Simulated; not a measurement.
Geometry optimisation, RKS revPBE-D4/def2-SVP.

input.yaml

```yaml
crystal:
  periodic: [false, false, false]
  atoms:
    - { symbol: C, position_ang: [-0.65258, 1.00652, -0.3664] }
    - { symbol: Si, position_ang: [0.65361, 0.26718, 0.55528] }
    - { symbol: C, position_ang: [0.34493, -1.53002, 0.04798] }
    - { symbol: O, position_ang: [0.04338, -2.53518, -0.34089] }
    - { symbol: H, position_ang: [-0.84318, 2.07191, -0.36128] }
    - { symbol: H, position_ang: [-1.33082, 0.43091, -0.9867] }
    - { symbol: H, position_ang: [1.78465, 0.28868, 1.45201] }
total_charge: 1
basis:
  gaussian: { orbitals: def2-SVP }
hamiltonian:
  xc: revpbe
  dispersion: d4
relax:
  f_tol: 0.02
  max_steps: 50
```

Launched with:

```bash
$ dft run input.yaml --threads 1 --pin off --max-ram 2048MiB --backend cpu --events-out ev --progress --plain --runs-dir out
```

Q: Where does it end, and by what steps?

A: The run converged. Limits of this set-up: the dipole of an ion depends on the origin. After 7 steps the energy has fallen by 0.147 eV; O4 moved furthest, 0.24 Å.

```tsv
step	energy less start (eV)	largest force component (eV/Å)	accepted
0	0.0000	2.463	yes
1	-0.1192	0.464	yes
2	-0.1410	0.295	yes
3	-0.1400	0.239	no
4	-0.1442	0.052	yes
5	-0.1462	0.054	yes
6	-0.1465	0.059	yes
7	-0.1465	0.004	yes
```

```xyz
7
Properties=species:S:1:pos:R:3
C -0.660 1.068 -0.364
Si 0.571 0.188 0.478
C 0.347 -1.635 0.033
O 0.177 -2.723 -0.262
H -0.753 2.166 -0.275
H -1.392 0.564 -1.017
H 1.711 0.372 1.406
```

Whether the end is a true minimum wasn't checked by a vibrational analysis.

Run time: 26 s on 1 CPU thread of a shared host.
